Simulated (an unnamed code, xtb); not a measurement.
C4H6FNa: which of two structures lies lower

Structure X is a singlet given by its coordinates and structure Y is a singlet given by its coordinates. Both are gas-phase species (loosely bound parts included), relaxed with B3LYP/6-31G*.

X (Å):

```yaml
atoms:
  - { symbol: C, position_ang: [-1.9047, -1.0126, 2.8402] }
  - { symbol: C, position_ang: [-1.6559, 0.1271, 2.1715] }
  - { symbol: C, position_ang: [-0.9931, 0.1861, 0.8677] }
  - { symbol: C, position_ang: [-0.6001, 1.3259, 0.2724] }
  - { symbol: F, position_ang: [2.7705, 0.1864, 3.5614] }
  - { symbol: Na, position_ang: [1.0609, 0.1606, 2.7289] }
  - { symbol: H, position_ang: [-2.3857, -1.0085, 3.8132] }
  - { symbol: H, position_ang: [-1.6501, -1.9857, 2.4244] }
  - { symbol: H, position_ang: [-1.9386, 1.0825, 2.6169] }
  - { symbol: H, position_ang: [-0.7985, -0.7694, 0.3774] }
  - { symbol: H, position_ang: [-0.0962, 1.3217, -0.6890] }
  - { symbol: H, position_ang: [-0.7867, 2.2990, 0.7226] }
```

Close contacts (Å): C1–C2 1.34, C2–C3 1.46, C2–Na6 2.77, C3–C4 1.34, C3–Na6 2.77, F5–Na6 1.90, C1–H7 1.09, C1–H8 1.09, C2–H9 1.09, C3–H10 1.09, C4–H11 1.09, C4–H12 1.09.

Y (Å):

```xyz
12

C     1.5381   -0.4851    0.5310
C     1.2048    0.4169    1.4763
C     0.3089    1.5839    1.3196
C    -0.3423    1.9649    0.2020
F    -0.5530   -0.4009   -1.5480
Na   -1.2269   -0.6718    0.2814
H     2.2334   -1.2858    0.7736
H     1.1091   -0.4602   -0.4782
H     1.6477    0.3192    2.4682
H     0.2062    2.1963    2.2164
H    -0.3034    1.3805   -0.7254
H    -0.9530    2.8650    0.2163
```

Close contacts (Å): C1–C2 1.35, C1–Na6 2.78, C2–C3 1.48, C2–Na6 2.92, C3–C4 1.35, C3–Na6 2.92, C4–Na6 2.78, F5–Na6 1.97, C1–H7 1.09, C1–H8 1.10, C2–H9 1.09, C3–H10 1.09, C4–H11 1.10, C4–H12 1.09.

Task: Which of the two would you expect CCSD(T)/def2-SVP + ΔMP2/def2-TZVPP electronic energies to favour?

Result: Structure Y; the calculation gives E(Y) − E(X) = −1.76 kcal/mol.

Level by level:

```csv
level,geometry,E(Y) − E(X) (kcal/mol),departure from the last row (kcal/mol),"job, with rough time for the two"
B3LYP/6-31G*,B3LYP/6-31G*,−3.45,−1.69,"optimisation, 85 s"
HF/def2-SVP,B3LYP/6-31G*,+0.42,+2.18,part of the CCSD(T) run
MP2/def2-SVP,B3LYP/6-31G*,−1.58,+0.18,part of the CCSD(T) run
CCSD(T)/def2-SVP,B3LYP/6-31G*,−1.55,+0.21,single point
CCSD(T)/def2-SVP + ΔMP2/def2-TZVPP,B3LYP/6-31G*,−1.76,,"single point, 53 s"
```

HF/def2-SVP finds them nearly level. The largest departure from CCSD(T)/def2-SVP + ΔMP2/def2-TZVPP is that of HF/def2-SVP, 2.18 kcal/mol. A small imaginary or near-zero mode remains, so no thermal terms are given. Levels run at GFN2-xTB geometries aren't shown. The last row adds to CCSD(T) the change of the MP2 difference between the two basis sets, here −0.21 kcal/mol.

The correlated steps freeze 6 core orbitals; the last core shell of Na is correlated, in a basis made for valence electrons. Programs: unnamed code; the last row on 2 threads of Arm Neoverse V2 on a shared host.

Cost: 14 timed runs behind this (inputs of 12 atoms), on 2 threads of Arm Neoverse V2. The machines were shared, so the times are rough. The unnamed code was a development build.
